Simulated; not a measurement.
Ru III, configuration [Kr] 4d6 (the NIST ground configuration). Method: scalar-relativistic Kohn-Sham, exchange-only PBE, spin-polarised, spherical densities, point nucleus; open shells are filled with parallel spins first (spin-orbit coupling, left out, can overturn this in heavy ions); computed with a radial shooting solver on a logarithmic mesh with Libxc functionals.

Normalised radial functions P(r) = r R(r), r in bohr:

```
   r/bohr * 4s up, o 4d up (the largest magnitude, 1.15, reaches the edge; | marks zero, & curves that meet)
 0.002567                             o *
 0.003369                             o  *
 0.004387                             o  *
 0.005759                             o   *
 0.007559                             o    *
 0.009843                             o    *
  0.01292                             o     *
  0.01696                             o     *
  0.02226                             o    *
  0.02898                             o   *
  0.03804                             |&
  0.04994                           * |o
  0.06502                       *     | o
  0.08535                    *        |  o
    0.112                    *        |    o
   0.1459                         *   |      o
   0.1915                             |   *    o
   0.2513                             |         o  *
   0.3273                             |       o     *
   0.4296                             |  o  *
   0.5638                   *    o    |
   0.7342      *         o            |
   0.9637  *       o                  |
    1.265         &                   |
    1.647            o     *          |
    2.162                 o       *   |
    2.838                      o     *|
    3.695                          o  *
     4.85                            o*
```

4s up: eigenvalue -96.548 eV, 3 radial nodes at r = 0.0422, 0.170, 0.481 bohr, <r> = 1.02 bohr, 90 % of the charge inside 1.48 bohr. 4d up: eigenvalue -24.400 eV, 1 radial node at r = 0.483 bohr, <r> = 1.53 bohr, 90 % of the charge inside 2.41 bohr.

Timing: the run behind this needed 0.31 s of wall time on one thread (processor not recorded).
